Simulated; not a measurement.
H3BN, charge +1, singlet, geometry from GFN2-xTB of the parent state (a state made from the parent by changing its charge); MP2/6-31G* in the program.

The input:
Input:
```yaml
crystal:
  periodic: [false, false, false]
  atoms:
    - {symbol: B, position_ang: [-0.65587946, 0.14196566, 0.01662518]}
    - {symbol: N, position_ang: [0.60502837, -0.19409535, -0.01952649]}
    - {symbol: H, position_ang: [-1.52568697, -0.65179993, -0.02650347]}
    - {symbol: H, position_ang: [-1.00555975, 1.27397698, 0.09559561]}
    - {symbol: H, position_ang: [1.57544545, 0.02666206, -0.01553258]}
basis:
  gaussian:
    orbitals: 6-31G*
total_charge: 1
magnetization: {spin_polarized: false}
correlation: {method: mp2}
```

What the program printed (banner, timings and long lists left out):

```
Functional definition: HF
373 factors; integrals over basis functions are off by at most 1.0e-3 eV
mean field evaluation 1: about -2179.9214 eV, gradient 5.5e1 eV
mean field evaluation 2: about -2179.9229 eV, gradient 5.5e1 eV
mean field evaluation 4: about -2188.3425 eV, gradient 6.4e0 eV
mean field evaluation 8: about -2188.8149 eV, gradient 1.5e-1 eV
mean field evaluation 16: about -2185.3693 eV, gradient 1.3e-6 eV
mean field -2188.81502003 eV, -80.4374683540 hartree, gradient 2.9e-6 eV, S^2 0.000000; 2 other end points of the search recorded, 0 dependent functions left out; unrestricted orbitals would lower it
2 core orbitals not correlated
reference -2188.81502003 eV, -80.4374683540 hartree; 5, 5 occupied and 29, 29 virtual orbitals, 373 factors
second order -5.98275724 eV of doubles, -0.00000000 eV of singles
Total energy: -2194.79777727 eV, -80.6573306272 hartree
```
